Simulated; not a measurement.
Reactions of C$_{3}$H$_{11}$BO, SMILES `C[OH+][BH-](C)C`.

Program: an electronic-structure code. Geometries: PBE0-D4/def2-TZVP. ΔE: electronic, gas phase. CBS: MP2 limit from def2 TZ/QZ plus the TZ coupled-cluster correction, frozen cores. This one scheme is used for every species, atoms too. DFT in def2-TZVPP. No spin–orbit coupling; open shells (•) take unrestricted orbitals. Spin–orbit coupling would lower the free atoms: a little for B, C, O. One conformer a species, not always the lowest.

```
                                                 reaction  PBE-D4 (kcal/mol)  ωB97X-V (kcal/mol)  CCSD(T)/CBS(def2) (kcal/mol)
                        CH₃OH + `CBC` → `C[OH+][BH-](C)C`              -11.4               -10.7                         -11.1
               `C[OH+][BH-](C)C` → B• + 3 C• + 11 H• + O•             1439.0              1419.9                        1419.0
                  `C[OH+][BH-](C)C` → `C[B-](C)(C)[OH2+]`              -19.1               -17.9                         -19.4
`C[OH+][BH-](C)C` → `[CH2]` (triplet) + `C[BH-](C)[OH2+]`               95.3                97.4                          93.9
```

Largest T1 diagnostic: 0.014, for B•.

Wall-clock times of runs on species here (3 to 16 atoms): PBE-D4/def2-TZVPP single point (6 runs), 0.5 to 4 s each; PBE0-D4/def2-TZVP vibrational analysis (6 runs), 1.9 s to 4.7 min each. They ran on 2 to 4 threads of various AMD EPYC and Arm Neoverse processors (where recorded). Some hosts were shared, so the times are rough. The program was a development build.
